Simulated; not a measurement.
Ideal-gas functions of `OC([SiH3])Cl` at 400 K and 1 bar, from a frequency run at PBE0-D4/def2-TZVP.

Molar mass 96.59 g/mol, point group C1 (symmetry number 1), electronic degeneracy 1, moments of inertia 83.848, 162.369, 229.563 u Å². Harmonic wavenumbers (cm⁻¹, unscaled): 145, 178, 274, 340, 440, 521, 630, 709, 754, 911, 935, 942, 1119, 1171, 1266, 1404, 2231, 2251, 2265, 3061, 3815.

Use S(trans) = R[1.5 ln M + 2.5 ln T − 1.1517]; rotational temperatures θ = 24.2544 K / I; S(rot) = R[ln(√π/σ · √(T³/θAθBθC)) + 1.5]; for each mode x = 1.438777 ν̃/T, S = R[x/(eˣ − 1) − ln(1 − e⁻ˣ)] and H = RT x/(eˣ − 1); 1 cm⁻¹ = 0.0119627 kJ/mol; R = 8.31446 J/(mol·K).

Task: By hand: the entropy, in J/(mol·K).

Result: Translation 172.0. Rotation: θ = 0.2893, 0.1494, 0.1057 K, giving 114.4. Vibration, mode by mode: 13.82, 12.16, 8.76, 7.14, 5.31, 4.21, 3.09, 2.47, 2.17, 1.39, 1.30, 1.27, 0.76, 0.65, 0.49, 0.32, 0.02, 0.02, 0.02, 0.00, 0.00, in all 65.4. Electronic 0.0. Sum 351.8 J/(mol·K).

Task: By hand: H − E and G − E in kJ/mol, counted from the electronic energy.

Result: Zero-point energy ½ × 25362 × 0.0119627 = 151.7; thermal vibration 15.3; translation, rotation and pV give 4 RT = 13.3. H − E = 180.3 kJ/mol, and G − E = 180.3 − 400 × 351.8/1000 = 39.6 kJ/mol.

Vibration gives 19 % of the entropy, 13.8 J/(mol·K) of it from the mode under 150 cm⁻¹: soft modes count most, and the harmonic formula is weakest for them. The sum counts one conformer and one mirror image; others add a mixing term.

Wall-clock times of runs on this molecule (9 atoms): PBE0-D4/def2-TZVP relaxation, 26 s; PBE0-D4/def2-TZVP vibrational analysis, 2.4 min. They ran on 2 threads of Arm Neoverse V2. The hosts were shared, so the times are rough. The program was a development build.
